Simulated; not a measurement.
Series: M@E16 Frank-Kasper cages with 68 valence electrons. All species are isolated molecules in the gas phase. Each species was relaxed from one start; no search for lower structures was made at this level. Multiplicities of some members were assumed. In the def2 sets, heavy atoms carry core potentials.

The LUMO from two functionals at the same geometries (PBE-D3(BJ)/def2-SVP), both: PBE-D3(BJ)/def2-SVPD and r2SCAN-D4/def2-SVPD.

```
species              r2SCAN-D4/def2-SVPD (eV)
-------------------  ------------------------
Ti@Si16 (Ti@Si16)                       -3.49
Zr@Si16 (Zr@Si16)                       -3.68
Sc@Si16- (Sc@Si16-)                     -0.07
Nb@Si16+ (Nb@Si16+)                     -7.04
Hf@Ge16 (Hf@Ge16)                       -3.60
Sc@Ge16- (Sc@Ge16-)                     -0.27
```

Question: What does PBE-D3(BJ)/def2-SVPD give for each?

Answer: 
- Ti@Si16 (Ti@Si16): -3.49
- Zr@Si16 (Zr@Si16): -3.65
- Sc@Si16- (Sc@Si16-): -0.10
- Nb@Si16+ (Nb@Si16+): -7.04
- Hf@Ge16 (Hf@Ge16): -3.57
- Sc@Ge16- (Sc@Ge16-): -0.27
Over these rows, drawn at random from the members with no instability flagged (it was tested for open shells, ions and some series alone), PBE minus r2SCAN-D4: mean 0.00 eV, from -0.04 eV to +0.03 eV.
